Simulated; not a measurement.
Consider the formal exchange of groups at the Si–Ge bond: `C#[C][GeH2][SiH3]` + `CB(O)[SiH3]` → `CB(O)[SiH2][SiH3]` + `C#[C][GeH3]`.

Program: an electronic-structure code. Geometries: PBE0-D4/def2-TZVP. ΔE: electronic, gas phase. CCSD(T)/CBS adds triple-zeta CCSD(T) − MP2 to the extrapolated MP2 energy (def2 sets, frozen cores). Functionals use def2-TZVPP. For Ge outer-core shells are correlated without core-valence functions, which leaves a few kJ/mol of doubt a bond. Scalar relativity is left out up to krypton. Each species was taken in one conformer, which may not be the lowest.

```json
{"species": "`C#[C][GeH2][SiH3]`", "ωB97X-V energy (Eh)": "-2446.02008"}
{"species": "`CB(O)[SiH3]`", "ωB97X-V energy (Eh)": "-431.90500"}
{"species": "`CB(O)[SiH2][SiH3]`", "ωB97X-V energy (Eh)": "-722.56726"}
{"species": "`C#[C][GeH3]`", "ωB97X-V energy (Eh)": "-2155.35483"}
```

(1) Work out ΔE.

Largest T1 diagnostic among the species: 0.014.

Answers

(1) ΔE = (-722.56726) + (-2155.35483) − (-2446.02008) − (-431.90500) = 0.00299 Eh = +7.9 kJ/mol. CCSD(T)/CBS gives +9.8 kJ/mol.

Wall times of runs on species here (7 to 14 atoms): PBE0-D4/def2-TZVPP single point (4 runs), 1.6 to 3.8 s each; CCSD(T)/def2-TZVPP single point (4 runs), 23 s to 7.2 min each. They ran on 2 to 4 threads of various Arm Neoverse and Intel Xeon processors (where recorded). Some hosts were shared with other jobs. The program was a development build.
